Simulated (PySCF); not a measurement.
Gas-phase reaction: 2 GaH3.NH3 + Br2 + 3 NH = 2 GaBr + 5 NH3

Computed with PySCF (xtb for GFN2) and rigid-rotor harmonic-oscillator thermochemistry at 1 bar. † marks an energy on the PBE0/def2-TZVP geometry and frequencies; other levels use their own. MP2 freezes the core. 6-31G* has spherical d functions here. Open shells (unrestricted): NH (multiplicity 3); the rest are closed-shell singlets. GFN2 has no spin-polarisation term. B3LYP is the form with VWN-RPA correlation. Br, Ga: all electrons, no relativistic terms. Adducts (GaH3.NH3) have no counterpoise correction, and HF, PBE, BLYP, B3LYP and PBE0 lack dispersion. GaH3.NH3: computed as isolated molecules; such fragments, hydroxides, amides, oligomers or adducts are transient or little studied in the gas. MP2 isn't extrapolated to the basis-set limit; its ΔH°(298 K) is -1280.0 kJ in def2-SVP and -1395.3 kJ in def2-TZVPP. The harmonic model lacks anharmonicity and excited electronic states, which grow with temperature; levels with a mode under 35 cm⁻¹ are left out. Soft modes under 120 cm⁻¹ make the harmonic entropy rough for GaH3.NH3.

| level | ΔE electronic, kJ | ΔH°(298 K), kJ | ΔS°(298 K), J/K | ΔG°(1800 K), kJ |
|---|---|---|---|---|
| B3LYP/6-31G* | -1393 | -1302 | 109 | -1403 |
| B3LYP/def2-TZVP† | -1473 | -1384 | 110 | -1492 |
| GFN2-xTB | -2037 | -1936 | 103 | -2015 |
| M06-2X/def2-TZVP† | -1471 | -1382 | 110 | -1490 |
| MP2/def2-TZVPP† | -1484 | -1395 | 110 | -1503 |
| PBE0/def2-QZVP† | -1460 | -1371 | 110 | -1479 |
| ωB97M-V/def2-TZVP† | -1456 | -1367 | 110 | -1475 |
| ωB97X-V/def2-TZVP† | -1421 | -1333 | 110 | -1440 |
ΔH° is lowest at GFN2-xTB and highest at B3LYP/6-31G*. No reference value is set beside these.
